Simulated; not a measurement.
Computed order of ionisation of moscovium. At each step one electron was removed from each of the four highest sub-shells of the ion before, moves of one valence electron (up to charge 6) and the configuration listed by NIST were tried, and the lowest configuration was kept. Method: Dirac Kohn-Sham, relativistic LDA (MacDonald-Vosko exchange, VWN5 correlation), spin-unpolarised, spherical densities, finite nucleus; Fermi nuclear charge, rms radius of each element as measured or else 0.836 A^(1/3) + 0.57 fm; computed with a radial shooting solver on a logarithmic mesh with Libxc functionals. Sub-shells are occupied by j as written (lower j first in brackets).

| species | lowest configuration found | margin to the next tried (eV) | IE (eV) |
|---|---|---|---|
| Mc | [Rn] 5f14 6d10 7s2 7p(1/2: 2, 3/2: 1) | - | 5.622 |
| Mc+ | [Rn] 5f14 6d10 7s2 7p(1/2: 2, 3/2: 0) | 5.762 | 18.613 |
| Mc2+ | [Rn] 5f14 6d10 7s2 7p(1/2: 1, 3/2: 0) | 10.147 | 27.774 |
| Mc3+ | [Rn] 5f14 6d10 7s2 | 10.695 | 48.719 |
| Mc4+ | [Rn] 5f14 6d10 7s1 | 3.886 | 60.011 |
| Mc5+ | [Rn] 5f14 6d10 | 4.990 | 77.835 |
| Mc6+ | [Rn] 5f14 6d(3/2: 4, 5/2: 5) | 5.682 | 92.957 |
| Mc7+ | [Rn] 5f14 6d(3/2: 4, 5/2: 4) | 5.968 | 108.61 |
| Mc8+ | [Rn] 5f14 6d(3/2: 4, 5/2: 3) | 6.260 | 124.74 |
| Mc9+ | [Rn] 5f14 6d(3/2: 4, 5/2: 2) | 6.558 | 141.33 |
| Mc10+ | [Rn] 5f14 6d(3/2: 4, 5/2: 1) | 6.861 | 158.34 |
| Mc11+ | [Rn] 5f14 6d(3/2: 4, 5/2: 0) | 7.170 | 183.22 |
| Mc12+ | [Rn] 5f14 6d(3/2: 3, 5/2: 0) | 56.787 | 201.65 |
| Mc13+ | [Rn] 5f14 6d(3/2: 2, 5/2: 0) | 57.749 | 220.43 |

Spin polarisation and multiplet splitting are left out, so open shells lie too high by an amount that depends on their filling.

Cost: 15 timed runs behind this needed 0.18 to 2.9 s of wall time each (median 0.19 s), on one thread (processor not recorded).
